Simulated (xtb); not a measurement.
xtb input (GFN2-xTB):

```bash
xtb mol.xyz --gfn 2 --ohess tight --chrg 0 --uhf 1
```
mol.xyz:
```
16

C      2.24765856     1.27411436    -0.20924945
C      1.15389403     0.45435238    -0.06777280
C      1.38050846    -0.93839386     0.33318779
C      0.21736256    -1.73532264     0.53789252
C     -0.99374569    -1.15889213     0.24671081
C     -1.08223929     0.19894564    -0.13048458
C     -2.48113199     0.78231729    -0.37046257
N     -0.06683112     0.96961644    -0.28853749
H      3.29903428     0.96908527    -0.05415180
H      2.14400783     2.29579130    -0.48463148
H      2.34123716    -1.30514966     0.55043796
H      0.30072506    -2.77054855     0.83435174
H     -1.95609968    -1.80218476     0.41123412
H     -3.14680164     0.68491469     0.45765172
H     -2.33068388     1.87225243    -0.68383168
H     -2.93743737     0.29657437    -1.22257477
```

End of the output:

```
optimized geometry written to: xtbopt.xyz

           -------------------------------------------------
          | TOTAL ENERGY              -21.920386323834 Eh   |
          | TOTAL ENTHALPY            -21.785179324496 Eh   |
          | TOTAL FREE ENERGY         -21.825428217586 Eh   |
          | GRADIENT NORM               0.000175080059 Eh/α |
          | HOMO-LUMO GAP               2.782224923880 eV   |
           -------------------------------------------------

------------------------------------------------------------------------
------------------------------------------------------------------------
 total:
 SCF:
 ANC optimizer:
 analytical hessian:
```
